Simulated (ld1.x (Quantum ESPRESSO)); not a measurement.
## actinium (Ac) TM: all-electron and pseudo phase curves

- Element: Ac (Z = 89)
- Generator: ld1.x (Quantum ESPRESSO) 7.5
- Type: norm-conserving Troullier–Martins (Kleinman–Bylander form)
- Functional: PBE
- Relativity: scalar-relativistic
- Frozen core: [Xe] 4f14 5d10
- Valence charge: 11
- Reference configuration: 5f0 6s2 6p6 6d1 7s0.5 7p0 (charge +1.5)
- Partial waves: 6s (bound): rc 3.04 bohr; 6p (bound): rc 2.42 bohr; 5f (bound, empty): rc 2.98 bohr; 6d (bound): rc 3.88 bohr
- Local potential: the d channel
- Core correction: none

Occupied shells without a wave of their own: 7s. They enter only through the test configuration that unscreens the potential.

The phase is arctan(r·u′/u) with u = r·R(r), unwrapped; energies in Ry, scanned from -6 to 5 Ry. A pole is an energy at which the radial function vanishes at the test radius. The pseudo phase is shifted by a multiple of π to meet the all-electron one at the reference energy, and phase errors are pseudo minus all-electron; the curves can meet again beyond the range given. Levels narrower than the energy grid can be missing from the lists of poles. n/a: not evaluated, since a narrow level or a reset projector energy made the automatic matching unsafe.

Q: For each channel, where are the poles, and over which energies does the pseudopotential scatter like the atom?

A:

```csv
channel,radius (bohr),reference energy (Ry),"poles, all-electron","poles, pseudo",unbroken range about the reference energy with phases within 0.05 rad,phase error 1 Ry above the reference energy (rad)
s,4.18,-3.65,"-0.08, 3.71","-0.48, 2.24",n/a,n/a
p,4.18,-2.14,"-2.11, 0.82, 4.93","-2.11, 0.70, 3.94",below -0.6,-0.004
d,4.18,-0.76,"-0.49, 2.34","-0.49, 2.15",below 0.4,-0.017
f,4.18,-0.64,"-0.59, 1.38, 4.69","-0.59, 1.61",below 0.0,+0.236
```

The potential misses its own reference levels by up to 1.5 eV, so it is not fit for use.

Phases in the s channel:

```json
{"E (Ry)": "-6.00", "all-electron": "1.463", "pseudo": "1.463"}
{"E (Ry)": "-5.48", "all-electron": "1.456", "pseudo": "1.456"}
{"E (Ry)": "-4.96", "all-electron": "1.449", "pseudo": "1.449"}
{"E (Ry)": "-4.44", "all-electron": "1.439", "pseudo": "1.439"}
{"E (Ry)": "-3.92", "all-electron": "1.425", "pseudo": "1.425"}
{"E (Ry)": "-3.40", "all-electron": "-1.725", "pseudo": "-1.725"}
{"E (Ry)": "-2.88", "all-electron": "-1.750", "pseudo": "-1.750"}
{"E (Ry)": "-2.36", "all-electron": "-1.786", "pseudo": "-1.787"}
{"E (Ry)": "-1.84", "all-electron": "-1.856", "pseudo": "-1.863"}
{"E (Ry)": "-1.32", "all-electron": "-2.082", "pseudo": "-2.176"}
{"E (Ry)": "-0.80", "all-electron": "-4.026", "pseudo": "-4.458"}
{"E (Ry)": "-0.28", "all-electron": "-4.649", "pseudo": "-4.786"}
{"E (Ry)": "0.24", "all-electron": "-4.786", "pseudo": "-4.983"}
{"E (Ry)": "0.76", "all-electron": "-4.905", "pseudo": "-6.168"}
{"E (Ry)": "1.28", "all-electron": "-5.212", "pseudo": "-7.619"}
{"E (Ry)": "1.80", "all-electron": "-7.120", "pseudo": "-7.788"}
{"E (Ry)": "2.32", "all-electron": "-7.653", "pseudo": "-7.864"}
{"E (Ry)": "2.84", "all-electron": "-7.770", "pseudo": "-7.928"}
{"E (Ry)": "3.36", "all-electron": "-7.827", "pseudo": "-8.025"}
{"E (Ry)": "3.88", "all-electron": "-7.867", "pseudo": "-8.430"}
{"E (Ry)": "4.40", "all-electron": "-7.904", "pseudo": "-10.595"}
{"E (Ry)": "4.92", "all-electron": "-7.951", "pseudo": "-10.861"}
```

Time and hardware: the calculation behind this took 4.6 s of wall time on one thread (processor not recorded).
